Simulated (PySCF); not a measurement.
Input of a run (PBE0-D3(BJ)/def2-SVP geometry optimisation, gas phase (PySCF 2.14.0)), started from GFN2-xTB:
```
{"job": {"xc": "PBE0", "basis": "def2-SVP", "d3": "d3bj", "grid": 2, "kind": "geom"}, "charge": 0, "multiplicity": 1}
C     -1.029745    -1.719825     0.830278
C     -0.855462    -0.600867     0.144330
C     -1.607091    -0.338032    -1.125777
C      0.103998     0.464782     0.619668
C     -0.586448     1.825387     0.742436
C      1.331926     0.575298    -0.297110
C      2.116993    -0.727633    -0.375317
H     -0.502798    -1.913874     1.749580
H     -1.707343    -2.491009     0.502448
H     -2.326973     0.466639    -0.980241
H     -2.148486    -1.226823    -1.439611
H     -0.931969    -0.042358    -1.926509
H      0.459211     0.171354     1.613942
H      0.080446     2.542468     1.216686
H     -1.485818     1.740486     1.348476
H     -0.859246     2.213503    -0.235871
H      1.017684     0.873792    -1.299231
H      1.980634     1.365116     0.089828
H      1.496159    -1.526280    -0.774404
H      2.986809    -0.609890    -1.017677
H      2.458597    -1.025291     0.613606
```

Output (energies in Eh, forces in Eh/bohr):
```
step   0  E = -274.63675753  max force = 0.014205
step   1  E = -274.63915895  max force = 0.002554
step   2  E = -274.63920316  max force = 0.000318
step   3  E = -274.63923024  max force = 0.000822
step   4  E = -274.63927660  max force = 0.002376
step   5  E = -274.63933206  max force = 0.002481
step   6  E = -274.63936413  max force = 0.000921
step   7  E = -274.63937150  max force = 0.000304
optimisation converged
```

Question: Summarise the run.

Answer: The energy falls by 0.071 eV over 8 energy and gradient evaluations, the largest force component goes from 0.0142 to 3.0e-04 Eh/bohr, and the atoms move by 0.173 Å rms after alignment. Among the bonds, C1–H8 and C1–H9 change most and about equally (+0.017 Å). Bonds longer at the end by more than 0.005 Å: 15 of 20; shorter: 0. Among the dihedrals that turn most is C3–C2–C4–C5, from 54° to 65°. The energy never rose by more than 1e-6 Eh on the way. The first step brought 92 % of the lowering.

Question: What are the final bond lengths?

Answer: C1=C2 1.338 Å, C2–C3 1.501 Å, C2–C4 1.515 Å, C4–C5 1.529 Å, C4–C6 1.534 Å, C6–C7 1.519 Å, C1–H8 1.094 Å, C1–H9 1.094 Å, C3–H10 1.102 Å, C3–H11 1.099 Å, C3–H12 1.103 Å, C4–H13 1.105 Å, C5–H14 1.101 Å, C5–H15 1.100 Å, C5–H16 1.102 Å, C6–H17 1.105 Å, C6–H18 1.104 Å, C7–H19 1.101 Å, C7–H20 1.101 Å, C7–H21 1.102 Å. Numbering counts from 1 in the input's order; the species is 2,3-dimethyl-1-pentene, `C=C(C)[C@H](C)CC`.

The run used 168 basis functions and 55 SCF cycles in all.

PBE0-D3(BJ)/def2-SVP frequencies: not computed here. One conformer, not necessarily the lowest.

Timing: the PBE0-D3(BJ)/def2-SVP geometry optimisation behind this (21 atoms in its input) took 94 s of wall time on one thread of Intel Xeon Platinum 8559C, with a peak memory of 0.8 GiB. The host was shared with other jobs.
